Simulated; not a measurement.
Consider the ligand exchange at the Si–F bond: `C[Si](C)(C)F` + `[Li][OH]` → `[Li][O][Si](C)(C)C` + H–F.

Program: an electronic-structure code. Geometries: PBE0-D4/def2-TZVP. ΔE: electronic, gas phase. CCSD(T)/CBS adds triple-zeta CCSD(T) − MP2 to the extrapolated MP2 energy (def2 sets, frozen cores). This one scheme is used for every species. Functionals use def2-TZVPP. B3LYP here is the variant with VWN-RPA as its local correlation; programs differ in this. For Li outer-core shells are correlated without core-valence functions, which leaves a few kJ/mol of doubt a bond. One conformer a species, not always the lowest.

(1) Is it downhill or uphill in electronic energy at CCSD(T)/CBS, and by how much? (An estimate is asked.)

(2) What do these levels give: BLYP-D4, B97M-V, B3LYP-D4, r2SCANh-D4, ωB97M-V, PBE, revPBE, r2SCANh, BHLYP, LC-ωPBE, CCSD(T)/def2-TZVPP, HF/def2-QZVPP? (Estimate.)

Largest T1 diagnostic among the species: 0.013.

Results:

(1) Computed: Uphill: ΔE = +12.2 kJ/mol.

(2) The program gave: BLYP-D4 22.3, B97M-V 22.4, B3LYP-D4 20.2, r2SCANh-D4 18.7, ωB97M-V 20.5, PBE 24.7, revPBE 25.9, r2SCANh 20.3, BHLYP 25.1, LC-ωPBE 24.4, CCSD(T)/def2-TZVPP 9.0, HF/def2-QZVPP 22.2 kJ/mol.

In def2-TZVPP, CCSD(T) changes the Hartree–Fock value by −12.8 kJ/mol (the triples alone add −2.7 kJ/mol) and MP2 changes it by −13.0 kJ/mol. At CCSD(T), def2-SVP lies −7.7 kJ/mol from the extrapolated value and def2-TZVPP −3.3 kJ/mol. From BLYP to BHLYP (50 % exact exchange), in def2-TZVPP and without D4, ΔE moves by −6.9 kJ/mol.

Wall times of runs on species here (2 to 15 atoms): BLYP-D4/def2-TZVPP single point (4 runs), 0.15 to 6.5 s each on 2 to 4 threads, plus one NVIDIA H100 GPU for one of the runs; PBE0-D4/def2-TZVP vibrational analysis (4 runs), 1.2 s to 3.7 min each on 2 to 4 threads, plus one NVIDIA H100 GPU for one of the runs. They ran on AMD EPYC 7B13 or AMD EPYC 7R13 (where recorded). Some hosts and some GPUs were shared, and the program was a development build.
